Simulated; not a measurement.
Reactions of C₃H₉B (`CB(C)C`).

Isolated molecules relaxed with PBE0-D4/def2-TZVP; ΔE leaves out vibrations. CBS: MP2 limit from def2 TZ/QZ plus the TZ coupled-cluster correction, frozen cores. This one scheme is used for every species, atoms too. Double bonds are as drawn, so ΔE can hold a change between cis and trans. DFT in def2-TZVPP. B3LYP here is the variant with VWN-RPA as its local correlation; programs differ in this. Open shells (•) are unrestricted, without spin–orbit coupling. Spin–orbit coupling would lower the free atoms: a little for B, C. Each species was taken in one conformer, which may not be the lowest.

```csv
reaction,CCSD(T)/CBS(def2) (eV)
`CB(C)C` + HCl → `CB(C)Cl` + CH₄,?
`CB(C)C` + `C/C=C\CC` → `C/C=C(/C)CC` + `CBC`,0.39
`CB(C)C` + `CSC(O)=S` → `COC(=S)SC` + `CBC`,?
`CB(C)C` + NH₃ → `CB(C)N` + CH₄,-1.37
`CB(C)C` + `C=O` → `CB(C)C=O` + CH₄,-0.03
`CB(C)C` → B• + 3 C• + 9 H•,52.04
```

Q: Fill in the missing values. (An estimate is asked.)

A: the program gave: `CB(C)C` + HCl → `CB(C)Cl` + CH₄: -1.09 eV; `CB(C)C` + `CSC(O)=S` → `COC(=S)SC` + `CBC`: +0.97 eV.

Largest T1 diagnostic: 0.016, for `CSC(O)=S`.

Wall-clock times of runs on species here: PBE0-D4/def2-TZVP vibrational analysis (10 runs), 1.5 s to 4.7 min each. They ran on 2 to 4 threads of various AMD EPYC, Arm Neoverse and Intel Xeon processors (where recorded). Some shared hosts; development build.
